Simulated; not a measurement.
# Nudged elastic band run: H$_{8}$OSi$_{3}$

input.yaml

```yaml
crystal:
  periodic: [false, false, false]
  atoms:
    - { symbol: Si, position_ang: [0.268742, -0.022295, 0.036422] }
    - { symbol: Si, position_ang: [1.075076, 0.075835, 2.249949] }
    - { symbol: H, position_ang: [-0.033792, 0.117388, 3.262492] }
    - { symbol: H, position_ang: [1.969867, -1.084751, 2.578176] }
    - { symbol: H, position_ang: [1.877441, 1.340544, 2.387029] }
    - { symbol: H, position_ang: [1.42271, 0.09467, -0.913883] }
    - { symbol: H, position_ang: [-0.642375, 1.153783, -0.194235] }
    - { symbol: O, position_ang: [-0.52865, -1.446665, -0.336366] }
    - { symbol: Si, position_ang: [-1.614971, -2.514551, 0.342564] }
    - { symbol: H, position_ang: [-1.364097, -2.669909, 1.816841] }
    - { symbol: H, position_ang: [-3.025151, -2.039445, 0.148433] }
    - { symbol: H, position_ang: [-1.4454, -3.839903, -0.330125] }
basis:
  gaussian: { orbitals: "6-31G*" }
hamiltonian:
  xc: pbe
neb:
  order_check: false
  images: 9
  f_tol: 0.05
  max_iterations: 60
  final_atoms:
    - { symbol: Si, position_ang: [-0.75686103, 0.34202703, 0.294026] }
    - { symbol: Si, position_ang: [1.70167765, 0.04330326, 2.12514826] }
    - { symbol: H, position_ang: [0.91184355, -0.94641328, 2.91719508] }
    - { symbol: H, position_ang: [3.16534895, -0.27882049, 2.23521249] }
    - { symbol: H, position_ang: [1.44850896, 1.44569758, 2.57164364] }
    - { symbol: H, position_ang: [1.38484421, -0.07481231, 0.64120992] }
    - { symbol: H, position_ang: [0.02737009, 0.87642131, -0.93140948] }
    - { symbol: O, position_ang: [-1.15823317, -1.16058929, -0.37631557] }
    - { symbol: Si, position_ang: [-2.00318312, -2.46833033, 0.257969] }
    - { symbol: H, position_ang: [-2.55272409, -2.16075123, 1.62410424] }
    - { symbol: H, position_ang: [-3.13178253, -2.80789513, -0.6683713] }
    - { symbol: H, position_ang: [-1.07740949, -3.64513613, 0.35688474] }
  initial_path:
    images:
      - { positions_ang: [[0.268742, -0.022295, 0.036422], [1.075076, 0.075835, 2.249949], [-0.033792, 0.117388, 3.262492], [1.969867, -1.084751, 2.578176], [1.877441, 1.340544, 2.387029], [1.42271, 0.09467, -0.913883], [-0.642375, 1.153783, -0.194235], [-0.52865, -1.446665, -0.336366], [-1.614971, -2.514551, 0.342564], [-1.364097, -2.669909, 1.816841], [-3.025151, -2.039445, 0.148433], [-1.4454, -3.839903, -0.330125]] }
      - { positions_ang: [[0.21435871, -0.01563776, 0.0312021], [1.12196232, 0.05866581, 2.20859753], [-0.02778402, 0.00890495, 3.11551858], [2.04023517, -1.05757245, 2.56616458], [1.82449527, 1.33780498, 2.41874933], [1.46931109, 0.07845891, -0.71656181], [-0.65269823, 1.16433904, -0.24758602], [-0.58142503, -1.42831553, -0.38186197], [-1.62611138, -2.49759639, 0.35059236], [-1.34314231, -2.59578015, 1.80895601], [-3.03909174, -2.05769108, 0.17195974], [-1.44070985, -3.83087933, -0.27843344]] }
      - { positions_ang: [[0.15997542, -0.00898052, 0.02598221], [1.16884864, 0.04149662, 2.16724606], [-0.02177605, -0.09957811, 2.96854516], [2.11060334, -1.0303939, 2.55415316], [1.77154953, 1.33506596, 2.45046965], [1.51591219, 0.06224783, -0.51924061], [-0.66302146, 1.17489508, -0.30093703], [-0.63420006, -1.40996607, -0.42735795], [-1.63725176, -2.48064177, 0.35862073], [-1.32218762, -2.5216513, 1.80107102], [-3.05303248, -2.07593716, 0.19548647], [-1.43601969, -3.82185566, -0.22674188]] }
      - { positions_ang: [[0.10559212, -0.00232329, 0.02076231], [1.21573496, 0.02432743, 2.12589458], [-0.01576807, -0.20806116, 2.82157175], [2.18097151, -1.00321536, 2.54214175], [1.7186038, 1.33232695, 2.48218998], [1.56251328, 0.04603674, -0.32191942], [-0.67334469, 1.18545112, -0.35428805], [-0.68697509, -1.3916166, -0.47285392], [-1.64839215, -2.46368716, 0.36664909], [-1.30123293, -2.44752244, 1.79318604], [-3.06697321, -2.09418323, 0.21901321], [-1.43132954, -3.81283199, -0.17505031]] }
      - { positions_ang: [[0.05120883, 0.00433395, 0.01554242], [1.26262128, 0.00715824, 2.08454311], [-0.00976009, -0.31654422, 2.67459833], [2.25133968, -0.97603681, 2.53013033], [1.66565807, 1.32958793, 2.5139103], [1.60911437, 0.02982566, -0.12459822], [-0.68366792, 1.19600716, -0.40763906], [-0.73975011, -1.37326713, -0.5183499], [-1.65953253, -2.44673254, 0.37467745], [-1.28027824, -2.37339359, 1.78530105], [-3.08091395, -2.11242931, 0.24253994], [-1.42663938, -3.80380833, -0.12335875]] }
      - { positions_ang: [[-0.00317446, 0.01099119, 0.01032252], [1.3095076, -0.01001095, 2.04319164], [-0.00375212, -0.42502727, 2.52762491], [2.32170785, -0.94885826, 2.51811891], [1.61271234, 1.32684891, 2.54563063], [1.65571547, 0.01361457, 0.07272297], [-0.69399115, 1.2065632, -0.46099008], [-0.79252514, -1.35491767, -0.56384587], [-1.67067291, -2.42977793, 0.38270582], [-1.25932355, -2.29926474, 1.77741606], [-3.09485469, -2.13067539, 0.26606668], [-1.42194923, -3.79478466, -0.07166719]] }
      - { positions_ang: [[-0.15391177, 0.07719836, 0.06706322], [1.38794161, 0.00065189, 2.05958296], [0.17936702, -0.52930447, 2.60553895], [2.49043607, -0.81485071, 2.46153763], [1.57987166, 1.35061864, 2.55083323], [1.60154122, -0.00407081, 0.18642036], [-0.5497189, 1.14053482, -0.55507396], [-0.86566675, -1.31605199, -0.52633981], [-1.73717495, -2.43748841, 0.35775845], [-1.51800366, -2.27156204, 1.7467537], [-3.10224026, -2.26611934, 0.07917908], [-1.35304128, -3.76485495, 0.0140432]] }
      - { positions_ang: [[-0.30464909, 0.14340553, 0.12380391], [1.46637562, 0.01131474, 2.07597429], [0.36248615, -0.63358167, 2.68345298], [2.65916429, -0.68084315, 2.40495634], [1.54703099, 1.37438838, 2.55603583], [1.54736697, -0.02175618, 0.30011775], [-0.40544665, 1.07450644, -0.64915784], [-0.93880835, -1.27718632, -0.48883375], [-1.80367699, -2.44519889, 0.33281109], [-1.77668377, -2.24385933, 1.71609133], [-3.10962583, -2.40156329, -0.10770851], [-1.28413333, -3.73492525, 0.09975358]] }
      - { positions_ang: [[-0.4553864, 0.20961269, 0.18054461], [1.54480963, 0.02197758, 2.09236561], [0.54560528, -0.73785888, 2.76136702], [2.82789251, -0.5468356, 2.34837506], [1.51419031, 1.39815811, 2.56123843], [1.49319272, -0.03944156, 0.41381514], [-0.2611744, 1.00847807, -0.74324172], [-1.01194996, -1.23832064, -0.45132769], [-1.87017904, -2.45290937, 0.30786372], [-2.03536387, -2.21615663, 1.68542897], [-3.11701139, -2.53700723, -0.29459611], [-1.21522538, -3.70499554, 0.18546397]] }
      - { positions_ang: [[-0.60612371, 0.27581986, 0.2372853], [1.62324364, 0.03264042, 2.10875694], [0.72872442, -0.84213608, 2.83928105], [2.99662073, -0.41282805, 2.29179377], [1.48134964, 1.42192785, 2.56644103], [1.43901846, -0.05712693, 0.52751253], [-0.11690215, 0.94244969, -0.8373256], [-1.08509156, -1.19945497, -0.41382163], [-1.93668108, -2.46061985, 0.28291636], [-2.29404398, -2.18845393, 1.6547666], [-3.12439696, -2.67245118, -0.4814837], [-1.14631743, -3.67506584, 0.27117435]] }
      - { positions_ang: [[-0.75686103, 0.34202703, 0.294026], [1.70167765, 0.04330326, 2.12514826], [0.91184355, -0.94641328, 2.91719508], [3.16534895, -0.27882049, 2.23521249], [1.44850896, 1.44569758, 2.57164364], [1.38484421, -0.07481231, 0.64120992], [0.02737009, 0.87642131, -0.93140948], [-1.15823317, -1.16058929, -0.37631557], [-2.00318312, -2.46833033, 0.257969], [-2.55272409, -2.16075123, 1.62410424], [-3.13178253, -2.80789513, -0.6683713], [-1.07740949, -3.64513613, 0.35688474]] }
```

Run as:

```bash
$ dft run input.yaml --threads 2 --pin off --max-ram 3072MiB --backend cpu --events-out ev --progress --plain --runs-dir out
```

Output, in part (warnings, iteration lines, the closing report on the highest movable image, with atoms numbered from 0):

```
NEB end point (image 0): max|allowed force component| = 1.576e-2 eV/Å (the criterion of neb.relax_end_points is 1.000e-2)
NEB end point (image 10): max|allowed force component| = 2.880e-2 eV/Å (the criterion of neb.relax_end_points is 1.000e-2)
NEB iter   1: max|band force component| = 8.705e0 eV/Å  barrier→ = 4.7165 eV  barrier← = 2.9256 eV  Δτ_max = 0.1986 Å  (291 SCF iters)
NEB iter   2: max|band force component| = 3.176e0 eV/Å  barrier→ = 2.7170 eV  barrier← = 0.9262 eV  Δτ_max = 0.2000 Å  (266 SCF iters)
NEB iter   3: max|band force component| = 2.109e0 eV/Å  barrier→ = 2.1096 eV  barrier← = 0.3188 eV  Δτ_max = 0.1986 Å  (241 SCF iters)
NEB iter   4: max|band force component| = 1.501e0 eV/Å  barrier→ = 1.9841 eV  barrier← = 0.1933 eV  Δτ_max = 0.1994 Å  (238 SCF iters)
NEB iter   5: max|band force component| = 9.379e-1 eV/Å  barrier→ = 1.9787 eV  barrier← = 0.1878 eV  Δτ_max = 0.1998 Å  (245 SCF iters)
NEB iter   6: max|band force component| = 7.742e-1 eV/Å  barrier→ = 1.9618 eV  barrier← = 0.1709 eV  Δτ_max = 0.1965 Å  (241 SCF iters)
NEB iter   7: max|band force component| = 8.618e-1 eV/Å  barrier→ = 1.9550 eV  barrier← = 0.1642 eV  Δτ_max = 0.1001 Å  (243 SCF iters)
NEB iter   8: max|band force component| = 2.183e-1 eV/Å  barrier→ = 1.9430 eV  barrier← = 0.1521 eV  CI = image 7  Δτ_max = 0.1540 Å  (237 SCF iters)
NEB iter   9: max|band force component| = 1.870e-1 eV/Å  barrier→ = 1.9540 eV  barrier← = 0.1631 eV  CI = image 7  Δτ_max = 0.1284 Å  (245 SCF iters)
NEB iter  10: max|band force component| = 2.227e-1 eV/Å  barrier→ = 1.9500 eV  barrier← = 0.1591 eV  CI = image 7  Δτ_max = 0.0653 Å  (233 SCF iters)
NEB iter  11: max|band force component| = 2.429e-1 eV/Å  barrier→ = 1.9467 eV  barrier← = 0.1558 eV  CI = image 7  Δτ_max = 0.0324 Å  (231 SCF iters)
NEB iter  12: max|band force component| = 1.886e-1 eV/Å  barrier→ = 1.9452 eV  barrier← = 0.1543 eV  CI = image 7  Δτ_max = 0.0324 Å  (232 SCF iters)
NEB iter  13: max|band force component| = 1.080e-1 eV/Å  barrier→ = 1.9435 eV  barrier← = 0.1526 eV  CI = image 7  Δτ_max = 0.0324 Å  (220 SCF iters)
NEB iter  14: max|band force component| = 7.147e-2 eV/Å  barrier→ = 1.9420 eV  barrier← = 0.1511 eV  CI = image 7  Δτ_max = 0.0325 Å  (230 SCF iters)
NEB iter  15: max|band force component| = 6.910e-2 eV/Å  barrier→ = 1.9407 eV  barrier← = 0.1498 eV  CI = image 7  Δτ_max = 0.0325 Å  (223 SCF iters)
NEB iter  16: max|band force component| = 5.893e-2 eV/Å  barrier→ = 1.9393 eV  barrier← = 0.1485 eV  CI = image 7  Δτ_max = 0.0324 Å  (229 SCF iters)
NEB iter  17: max|band force component| = 4.104e-2 eV/Å  barrier→ = 1.9381 eV  barrier← = 0.1472 eV  CI = image 7  Δτ_max = 0.0323 Å  (236 SCF iters)
NEB iter  18: max|band force component| = 8.282e-2 eV/Å  barrier→ = 1.9377 eV  barrier← = 0.1468 eV  CI = image 7  Δτ_max = 0.0162 Å  (29 SCF iters)
NEB iter  19: max|band force component| = 8.537e-2 eV/Å  barrier→ = 1.9366 eV  barrier← = 0.1457 eV  CI = image 7  Δτ_max = 0.0162 Å  (239 SCF iters)
NEB iter  20: max|band force component| = 8.917e-2 eV/Å  barrier→ = 1.9362 eV  barrier← = 0.1453 eV  CI = image 7  Δτ_max = 0.0162 Å  (241 SCF iters)
NEB iter  21: max|band force component| = 9.947e-2 eV/Å  barrier→ = 1.9358 eV  barrier← = 0.1450 eV  CI = image 7  Δτ_max = 0.0324 Å  (240 SCF iters)
NEB iter  22: max|band force component| = 6.493e-2 eV/Å  barrier→ = 1.9356 eV  barrier← = 0.1447 eV  CI = image 7  Δτ_max = 0.0324 Å  (240 SCF iters)
NEB iter  23: max|band force component| = 3.444e-2 eV/Å  barrier→ = 1.9353 eV  barrier← = 0.1444 eV  CI = image 7  Δτ_max = 0.0156 Å  (226 SCF iters)
NEB iter  24: max|band force component| = 4.672e-2 eV/Å  barrier→ = 1.9351 eV  barrier← = 0.1442 eV  CI = image 7  Δτ_max = 0.0000 Å  (274 SCF iters)
Total energy: -25793.20373503 eV, -947.8827540008 hartree
Atom 0 at    -0.434638     0.222481     0.473912 Å, force     0.002698     0.000511     0.004729 eV/Å
Atom 1 at     1.368437     0.065939     2.081025 Å, force     0.002307    -0.003513    -0.003607 eV/Å
Atom 2 at     0.690733    -0.496386     3.302535 Å, force    -0.000487     0.000441     0.000844 eV/Å
Atom 3 at     2.687134    -0.670411     2.037066 Å, force    -0.000646    -0.000323    -0.000011 eV/Å
Atom 4 at     1.620697     1.536049     2.207193 Å, force     0.000265     0.000277     0.000081 eV/Å
Atom 5 at     1.307229    -0.072739     0.394989 Å, force    -0.001265     0.000412    -0.001286 eV/Å
Atom 6 at     0.059927     1.053090    -0.694424 Å, force    -0.000728    -0.000228     0.001098 eV/Å
Atom 7 at    -0.981633    -1.200410    -0.251948 Å, force    -0.004698     0.005917    -0.004313 eV/Å
Atom 8 at    -1.883982    -2.513496     0.263879 Å, force     0.000705    -0.002428     0.002829 eV/Å
Atom 9 at    -2.074069    -2.497452     1.755257 Å, force    -0.002961     0.001664    -0.000602 eV/Å
Atom 10 at    -3.227958    -2.487709    -0.399183 Å, force     0.002551    -0.001776    -0.003244 eV/Å
Atom 11 at    -1.172476    -3.774253    -0.123003 Å, force     0.002258    -0.000956     0.003481 eV/Å
Dipole moment:     0.011705    -0.041924     0.113745 e Å
```

It converged. The band force fell under the threshold earlier too, but the program's further tests of the path sent the band on. A vibrational analysis at the climbing image gives one clearly imaginary mode, 342i cm⁻¹, and a faint second one (24i cm⁻¹) that may be numerical noise or a soft torsion: probably a first-order saddle point. The orbitals stay closed-shell, which can raise the energy where a bond breaks towards radicals; this wasn't checked here.

Final band (atoms are numbered from 1 in the order of the input):

```
image  path coordinate (Å)  energy (eV)  Si1–Si2 (Å)  Si1–H6 (Å)  Si2–H6 (Å)
    0                 0.00         0.00         2.36        1.50        3.18
    1                 0.60         0.00         2.36        1.50        3.19
    2                 1.21         0.01         2.36        1.50        3.19
    3                 1.81         0.03         2.36        1.50        3.18
    4                 2.41         0.08         2.36        1.50        3.04
    5                 3.01         0.41         2.34        1.49        2.64
    6                 3.61         1.38         2.31        1.54        2.14
    7                 4.21         1.94         2.42        1.77        1.69
    8                 4.83         1.84         2.77        2.00        1.54
    9                 5.45         1.80         3.02        2.19        1.52
   10                 6.07         1.79         3.08        2.21        1.52
```

The run took 5.8 min on 2 threads of Arm Neoverse V2, with other jobs on the host, peak memory 0.14 GiB.
